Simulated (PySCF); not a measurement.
**Substituent effects on chemical shifts**

Parent skeleton `[O:1]=[CH:2][C:3]([SiH3:4])([SiH3:5])[SiH3:6]`; one hydrogen on atom 4 is replaced by X. Hydrogens on one atom are averaged.

- GFN2-xTB structure
- NMR shieldings at PBE0/pcSseg-1/GIAO
- run in PySCF 2.14
- averaged over atoms made equivalent by symmetry, fast rotation or ring inversion, non-relativistic, in vacuum, one conformer

References, each an isolated molecule treated in the same way: H2O for 17O; 13C and 29Si and 1H against TMS.

Parent (X = H): O1 674.6, C2 208.0, C3 26.0, Si4 -72.4, Si5/Si6 -72.4, H(C2) 9.67, H(Si4) 4.06, H(Si5)/H(Si6) 4.06 ppm. Effects are Δδ = δ(X) − δ(H), positive for deshielding.

Known members:
| X | O1 | C2 | C3 | Si4 | Si5/Si6 | H(C2) | H(Si4) | H(Si5)/H(Si6) |
| --- | --- | --- | --- | --- | --- | --- | --- | --- |
| CHF2 | -19.7 | +4.9 | +2.8 | +20.0 | +2.3 | -0.14 | +0.41 | +0.14 |
| NHSiH3 | +7.3 | -1.0 | +7.0 | +43.4 | -3.3 | -0.01 | +0.96 | +0.05 |
| CH2SiH3 | +5.5 | +1.1 | +3.8 | +37.1 | -3.5 | +0.14 | +0.27 | -0.03 |
| CF3 | -2.6 | +1.9 | +3.9 | +23.9 | +0.9 | -0.09 | +0.53 | +0.12 |
| COCH3 | -43.4 | +2.3 | +5.9 | +12.9 | -8.0 | -0.13 | +0.27 | +0.20 |

Four more derivatives gave (Δδ, ppm):
```tsv
compound	O1	C2	C3	Si4	Si5/Si6	H(C2)	H(Si4)	H(Si5)/H(Si6)
1	+7.8	-2.4	+3.4	+51.5	-0.6	+0.02	+0.85	+0.06
2	+4.3	-1.2	+2.2	+14.6	-3.1	-0.05	+0.28	+0.09
3	+7.4	+1.4	+11.4	+37.7	-9.1	+0.27	+1.16	+0.01
4	-2.2	+0.2	+3.6	+38.9	-0.4	+0.06	-0.04	+0.05
```

Question: Their substituents are CHO, OSiH3, SCH3, cPr. Which is which?

Answer: 1: X = SCH3 (CS[SiH2]C([SiH3])([SiH3])C=O); 2: X = CHO (O=C[SiH2]C([SiH3])([SiH3])C=O); 3: X = OSiH3 (O=CC([SiH3])([SiH3])[SiH2]O[SiH3]); 4: X = cPr (O=CC([SiH3])([SiH3])[SiH2]C1CC1).

Unscaled 17O shifts of doubly bonded oxygen tend to come out too high, by tens of ppm or more. Experimental scales use liquid or dissolved standards, which lie at an offset from isolated H2O (liquid H2O: subtract about 36 ppm).

Timing: 10 timed runs behind this (PBE0/pcSseg-1 NMR shielding; inputs of 16 to 23 atoms) took 30 s to 3.1 min of wall time each (median 1.8 min), on one thread of various Arm Neoverse and Intel Xeon processors. The hosts were shared, so the times are rough.
